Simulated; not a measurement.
The multiplicity was assumed; other spin states weren't computed.

Cartesian coordinates (Å):
```xyz
25

Cr    -0.0001     0.0000     0.0085
C      1.2158    -0.0037     1.8051
H      2.3072    -0.0063     1.8000
C      0.3803     1.1524     1.8068
H      0.7202     2.1896     1.8038
C     -0.9773     0.7149     1.8088
H     -1.8588     1.3585     1.8072
C     -0.9808    -0.7115     1.8082
H     -1.8654    -1.3508     1.8062
C      0.3746    -1.1556     1.8060
H      0.7094    -2.1945     1.8023
C      1.6279     0.0013    -1.3881
H      2.7071     0.0017    -1.1928
C      1.0133     1.2755    -1.3906
H      1.6853     2.1195    -1.1927
C     -0.3652     1.5894    -1.3909
H     -0.6052     2.6408    -1.1909
C     -1.4705     0.7073    -1.3852
H     -2.4423     1.1753    -1.1867
C     -1.4699    -0.7076    -1.3857
H     -2.4413    -1.1767    -1.1877
C     -0.3637    -1.5886    -1.3922
H     -0.6027    -2.6405    -1.1931
C      1.0145    -1.2735    -1.3917
H      1.6872    -2.1170    -1.1945
```
Charge 0, multiplicity 1.

Problem. Give the charge on the central atom (Mulliken), HOMO–LUMO gap and LUMO at the level r2SCAN-D4/def2-TZVP // r2SCAN-D4/def2-SVP.

Solution. 
| Quantity | Result |
|---|---|
| charge on the central atom (Mulliken) | 0.41 e |
| HOMO–LUMO gap | 2.09 eV |
| LUMO | -1.22 eV |
